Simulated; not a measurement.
Relaxation of [BFH]+ (intended: bonds B1–F2, B1–H3; all coordinates scaled by 0.88). Method: PBE/6-31G, restricted.

Input:
```yaml
crystal:
  periodic: [false, false, false]
  atoms:
    - { symbol: B, position_ang: [-0.007, 0.0, -0.0001] }
    - { symbol: F, position_ang: [1.0464, 0.0231, 0.0116] }
    - { symbol: H, position_ang: [-1.0394, -0.0231, -0.0116] }
basis:
  gaussian: { orbitals: "6-31G" }
hamiltonian:
  xc: pbe
total_charge: 1
magnetization:
  spin_polarized: false
relax:
  f_tol: 0.004
  max_steps: 150
  escape_saddle: false
```

Output:

```
[...]
integrals: 0.00 GiB planned
260 factors; integrals over basis functions are off by at most 9.0e-5 eV
mean field: 0.05 GiB planned
mean field evaluation 1: about -3381.8994 eV, gradient 8.6e1 eV
mean field evaluation 2: about -3324.4851 eV, gradient 2.0e2 eV
mean field evaluation 4: about -3392.8840 eV, gradient 2.2e0 eV
mean field evaluation 8: about -3392.8946 eV, gradient 1.5e-2 eV
mean field -3392.89457221 eV, -124.6865757422 hartree, gradient 3.4e-6 eV, S^2 0.000000; 0 other end points of the search recorded, 0 dependent functions left out
the calculation of the forces begins
reference -3392.89458731 eV, -124.6865762972 hartree; 7, 7 occupied and 13, 13 virtual orbitals, 260 factors
relax step   1: F+E_penalty+E_count = -3392.89457221 eV  Δ(F+E_penalty+E_count) = +0.000e0 eV  max|allowed force component| = 2.451e1 eV/Å  Δτ_max = 0.0000 Å  (21 SCF iters, accepted)
these checks for a lower state are left out or cut short: starts, cluster_reference, orbital_swaps, neighbouring_geometries, increment
integrals: 0.00 GiB planned
260 factors; integrals over basis functions are off by at most 1.4e-4 eV
mean field: 0.05 GiB planned
mean field evaluation 16: about -3395.2198 eV, gradient 4.4e-1 eV
mean field -3395.21787951 eV, -124.7719557107 hartree, gradient 2.8e-5 eV, S^2 0.000000; 0 other end points of the search recorded, 0 dependent functions left out
the calculation of the forces begins
reference -3395.21789451 eV, -124.7719562620 hartree; 7, 7 occupied and 13, 13 virtual orbitals, 260 factors
relax step   2: F+E_penalty+E_count = -3395.21787951 eV  Δ(F+E_penalty+E_count) = -2.323e0 eV  max|allowed force component| = 2.698e0 eV/Å  Δτ_max = 0.1451 Å  (24 SCF iters, accepted)
these checks for a lower state are left out or cut short: starts, cluster_reference, orbital_swaps, neighbouring_geometries, increment
integrals: 0.00 GiB planned
260 factors; integrals over basis functions are off by at most 1.6e-4 eV
mean field: 0.05 GiB planned
mean field -3395.30649377 eV, -124.7752122245 hartree, gradient 2.5e-5 eV, S^2 0.000000; 0 other end points of the search recorded, 0 dependent functions left out
the calculation of the forces begins
reference -3395.30650880 eV, -124.7752127771 hartree; 7, 7 occupied and 13, 13 virtual orbitals, 260 factors
relax step   3: F+E_penalty+E_count = -3395.30649377 eV  Δ(F+E_penalty+E_count) = -8.861e-2 eV  max|allowed force component| = 9.510e-1 eV/Å  Δτ_max = 0.0398 Å  (20 SCF iters, accepted)
these checks for a lower state are left out or cut short: starts, cluster_reference, orbital_swaps, neighbouring_geometries, increment
integrals: 0.00 GiB planned
260 factors; integrals over basis functions are off by at most 1.6e-4 eV
mean field: 0.05 GiB planned
mean field evaluation 32: about -3395.3085 eV, gradient 2.2e-5 eV
mean field -3395.30851157 eV, -124.7752863774 hartree, gradient 2.2e-5 eV, S^2 0.000000; 0 other end points of the search recorded, 0 dependent functions left out
the calculation of the forces begins
reference -3395.30852665 eV, -124.7752869315 hartree; 7, 7 occupied and 13, 13 virtual orbitals, 260 factors
relax step   4: F+E_penalty+E_count = -3395.30851157 eV  Δ(F+E_penalty+E_count) = -2.018e-3 eV  max|allowed force component| = 1.032e0 eV/Å  Δτ_max = 0.0187 Å  (20 SCF iters, accepted)
these checks for a lower state are left out or cut short: starts, cluster_reference, orbital_swaps, neighbouring_geometries, increment
integrals: 0.00 GiB planned
260 factors; integrals over basis functions are off by at most 1.6e-4 eV
mean field: 0.05 GiB planned
mean field -3395.31482982 eV, -124.7755185687 hartree, gradient 2.5e-5 eV, S^2 0.000000; 0 other end points of the search recorded, 0 dependent functions left out
the calculation of the forces begins
reference -3395.31484488 eV, -124.7755191222 hartree; 7, 7 occupied and 13, 13 virtual orbitals, 260 factors
relax step   5: F+E_penalty+E_count = -3395.31482982 eV  Δ(F+E_penalty+E_count) = -6.318e-3 eV  max|allowed force component| = 2.917e-2 eV/Å  Δτ_max = 0.0074 Å  (20 SCF iters, accepted)
these checks for a lower state are left out or cut short: starts, cluster_reference, orbital_swaps, neighbouring_geometries, increment
integrals: 0.00 GiB planned
260 factors; integrals over basis functions are off by at most 1.6e-4 eV
mean field: 0.05 GiB planned
mean field -3395.31484609 eV, -124.7755191669 hartree, gradient 1.9e-5 eV, S^2 0.000000; 0 other end points of the search recorded, 0 dependent functions left out
the calculation of the forces begins
reference -3395.31486115 eV, -124.7755197203 hartree; 7, 7 occupied and 13, 13 virtual orbitals, 260 factors
relax step   6: F+E_penalty+E_count = -3395.31484609 eV  Δ(F+E_penalty+E_count) = -1.628e-5 eV  max|allowed force component| = 5.719e-4 eV/Å  Δτ_max = 0.0008 Å  (15 SCF iters, accepted)
integrals: 0.00 GiB planned
260 factors; integrals over basis functions are off by at most 1.6e-4 eV
mean field: 0.05 GiB planned
mean field -3395.31484609 eV, -124.7755191669 hartree, gradient 1.9e-5 eV, S^2 0.000000; 1 other end points of the search recorded, 0 dependent functions left out
the calculation of the forces begins
reference -3395.31486115 eV, -124.7755197203 hartree; 7, 7 occupied and 13, 13 virtual orbitals, 260 factors
Total energy: -3395.31486115 eV, -124.7755197203 hartree
Atom 0 at    -0.025666    -0.000547    -0.000317 Å, force    -0.000307    -0.000164    -0.000015 eV/Å
Atom 1 at     1.237792     0.027402     0.013733 Å, force    -0.000265     0.000070     0.000003 eV/Å
Atom 2 at    -1.212126    -0.026856    -0.013516 Å, force     0.000572     0.000094     0.000012 eV/Å
Dipole moment:    -0.780220    -0.017256    -0.008676 e Å
```

Vibrations at the relaxed geometry, end of the output:

```
reference -3395.31478109 eV, -124.7755167779 hartree; 7, 7 occupied and 13, 13 virtual orbitals, 257 factors
these checks for a lower state are left out or cut short: stability, starts, cluster_reference, orbital_swaps, neighbouring_geometries, increment
integrals: 0.00 GiB planned
257 factors; integrals over basis functions are off by at most 1.7e-4 eV
mean field: 0.05 GiB planned
mean field -3395.31476382 eV, -124.7755161436 hartree, gradient 5.5e-7 eV, S^2 0.000000; 0 other end points of the search recorded, 0 dependent functions left out
the calculation of the forces begins
reference -3395.31477889 eV, -124.7755166970 hartree; 7, 7 occupied and 13, 13 virtual orbitals, 257 factors
Total energy: -3395.31486134 eV, -124.7755197270 hartree
Atom 0 at    -0.025666    -0.000547    -0.000317 Å, force    -0.000324    -0.000165    -0.000015 eV/Å
Atom 1 at     1.237792     0.027402     0.013733 Å, force    -0.000254     0.000071     0.000003 eV/Å
Atom 2 at    -1.212125    -0.026856    -0.013516 Å, force     0.000578     0.000094     0.000012 eV/Å
Dipole moment:    -0.780219    -0.017256    -0.008676 e Å
Vibrations: 694.56 694.56 1453.75 2818.16 cm⁻¹, zero-point energy 0.350938 eV
```

Outcome: the intended bonds are there; minimum. Bonds are judged by distance (1.2 times the sum of covalent radii, 1.32 for bridging hydrogen, 1.5 where pieces are held stiffly; atoms across a flat four-ring of two O, N, S or halogen bridges, and doubly bridged s-block atoms, are not joined).
